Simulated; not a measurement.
Tm28+, configuration [Kr] 4d5 (the NIST ground configuration). Method: Dirac Kohn-Sham, exchange-only PBE, spin-unpolarised, spherical densities, point nucleus; open shells fill j = l - 1/2 first; computed with a radial shooting solver on a logarithmic mesh with Libxc functionals.

Unscreened Slater integrals over Kohn-Sham orbitals (eV). Large and small components are both included. Empty in this configuration: 4f5/2.

\begin{tabular}{lr}
integral & value \\ \hline
F0(4d5/2,4d5/2) & 50.192 \\
F2(4d5/2,4d5/2) & 25.674 \\
F4(4d5/2,4d5/2) & 17.463 \\
F0(4d5/2,4d3/2) & 50.523 \\
F2(4d5/2,4d3/2) & 25.813 \\
G2(4d5/2,4d3/2) & 25.724 \\
G4(4d5/2,4d3/2) & 17.499 \\
F0(4d5/2,4p3/2) & 50.244 \\
F2(4d5/2,4p3/2) & 25.856 \\
G1(4d5/2,4p3/2) & 32.192 \\
G3(4d5/2,4p3/2) & 20.603 \\
F0(4d5/2,4p1/2) & 51.403 \\
G3(4d5/2,4p1/2) & 21.131 \\
F0(4d5/2,4f5/2) & 51.151 \\
F2(4d5/2,4f5/2) & 25.705 \\
F4(4d5/2,4f5/2) & 16.767 \\
G1(4d5/2,4f5/2) & 26.973 \\
G3(4d5/2,4f5/2) & 18.456 \\
G5(4d5/2,4f5/2) & 13.521 \\
F0(4d3/2,4d3/2) & 50.864 \\
F2(4d3/2,4d3/2) & 25.970 \\
F0(4d3/2,4p3/2) & 50.571 \\
F2(4d3/2,4p3/2) & 25.978 \\
G1(4d3/2,4p3/2) & 32.122 \\
G3(4d3/2,4p3/2) & 20.597 \\
F0(4d3/2,4p1/2) & 51.763 \\
G1(4d3/2,4p1/2) & 33.548 \\
F0(4d3/2,4f5/2) & 51.520 \\
F2(4d3/2,4f5/2) & 25.961 \\
G1(4d3/2,4f5/2) & 27.628 \\
G3(4d3/2,4f5/2) & 18.827 \\
F0(4p3/2,4p3/2) & 50.417 \\
F2(4p3/2,4p3/2) & 26.365 \\
F0(4p3/2,4p1/2) & 51.562 \\
G2(4p3/2,4p1/2) & 26.559 \\
F0(4p3/2,4f5/2) & 51.268 \\
F2(4p3/2,4f5/2) & 26.079 \\
G2(4p3/2,4f5/2) & 21.067 \\
G4(4p3/2,4f5/2) & 15.384 \\
F0(4p1/2,4p1/2) & 52.833 \\
F0(4p1/2,4f5/2) & 52.581 \\
G2(4p1/2,4f5/2) & 22.670 \\
F0(4f5/2,4f5/2) & 53.104 \\
F2(4f5/2,4f5/2) & 28.295 \\
F4(4f5/2,4f5/2) & 18.513 \\
\end{tabular}

The calculation behind this needed 0.17 s on one thread (processor not recorded).
